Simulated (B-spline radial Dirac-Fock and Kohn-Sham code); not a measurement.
**Atomic SCF run for Db**

ΔSCF core binding energies without Breit or QED terms, calculated with a B-spline atomic structure program. Keys: rel is the Hamiltonian (dirac, or spin-free x2c and nr, where L3 and M5 stand for the whole 2p and 3d shells), method is hf or an exchange,correlation pair (spin-unpolarised, also for the hole states), nuc the nuclear model, radius_factor scales its radius, rmax is the box in bohr, h the logarithmic mesh step, order the B-spline order, points the quadrature points per cell, c_factor scales the speed of light, and damp, ndamp, maxit and tol steer the iteration. The run stops when the commutator error falls below 10·tol·max(1, Z/10), or the numerical noise floor, and the energy has settled to about 1e-8 Ha; the virial ratio is −V/T.

Input (task.json):

```json
{"items": [{"Z": 105, "q": 0, "cfg": [[1, 0, 2], [2, 0, 2], [2, 1, 6], [3, 0, 2], [3, 1, 6], [3, 2, 10], [4, 0, 2], [4, 1, 6], [4, 2, 10], [4, 3, 14], [5, 0, 2], [5, 1, 6], [5, 2, 10], [5, 3, 14], [6, 0, 2], [6, 1, 6], [6, 2, 3], [7, 0, 2]], "A": 268, "rrms": 5.9599, "do": "settings", "holes": ["K", "L3", "M5"],
  "settings": [{"rel": "dirac", "method": "hf", "nuc": "fermi", "radius_factor": 1.0, "rmax": 25.0, "h": 0.3, "order": 8, "points": 10, "c_factor": 1.0, "maxit": 60, "damp": 0.5, "ndamp": 3, "tol": 1e-08}]}]}
```

Command: `python xray2_run.py task.json out`

Ground-state iterations:

```
iter   energy (Ha)        error
   1   -39692.96070061  6.53e+00
   2   -39696.55215923  4.20e-01
   3   -39698.09261122  1.25e-01
   4   -39698.12566253  5.56e-02
   5   -39698.12838422  1.08e-02
   6   -39698.12866561  2.22e-03
   7   -39698.12870342  8.38e-04
   8   -39698.12871410  5.14e-05
   9   -39698.12871423  3.23e-05
  10   -39698.12871426  4.90e-06
  11   -39698.12871426  1.26e-06
  12   -39698.12871426  1.43e-07
```

The ground state converged in 12 iterations, with total energy -39698.12871 Ha, virial ratio 1.74837 and highest orbital energy -6.09 eV. ΔSCF binding energies: K (1s) 161916.1 eV, L3 (2p3/2) 23487.7 eV, M5 (3d5/2) 5169.0 eV.
